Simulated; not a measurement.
W, 74 electrons, occupied as [Xe] 4f14 5d3 6s2 6d1 (not the ground configuration).

Method: non-relativistic Kohn-Sham, BLYP, spin-unpolarised, spherical densities, point nucleus; relativity is left out, which matters for an element this heavy; computed with a radial shooting solver on a logarithmic mesh with Libxc functionals.

Energy parts (hartree):
part                       energy
total                 -15291.6640
kinetic                15288.2559
electron-nucleus      -36394.6844
Hartree                 6121.9103
exchange-correlation    -307.1458

Orbitals (lengths in bohr, moments of r in powers of bohr; r(90%) holds 90 % of the orbital's charge):
| orbital | occ. | eigenvalue (hartree) | <r^2> | r(90%) |
|---|---|---|---|---|
| 1s | 2 | -2343.296 | 0.0005600 | 0.0364 |
| 2s | 2 | -385.3914 | 0.008766 | 0.133 |
| 2p | 6 | -369.4384 | 0.006481 | 0.118 |
| 3s | 2 | -88.19277 | 0.05497 | 0.320 |
| 3p | 6 | -80.79573 | 0.05084 | 0.312 |
| 3d | 10 | -66.99929 | 0.03954 | 0.285 |
| 4s | 2 | -17.86725 | 0.2706 | 0.702 |
| 4p | 6 | -14.77718 | 0.2807 | 0.721 |
| 4d | 10 | -9.14585 | 0.3055 | 0.769 |
| 5s | 2 | -2.64736 | 1.524 | 1.67 |
| 4f | 14 | -1.80339 | 0.4308 | 0.969 |
| 5p | 6 | -1.74916 | 1.873 | 1.88 |
| 5d | 3 | -0.43156 | 3.975 | 2.85 |
| 6s | 2 | -0.31588 | 11.33 | 4.62 |
| 6d | 1 | -0.02080 | 111.6 | 15.1 |

The highest occupied level is 6d at -0.566 eV. Summed over all electrons, <r^2> = 172.7 bohr^2, which gives a Langevin (diamagnetic) susceptibility term of -137 x 10^-6 cm^3/mol. The density falls to 0.001 e/bohr^3 at r = 4.77 bohr.

The run behind this needed 0.19 s of wall time on one thread (processor not recorded).
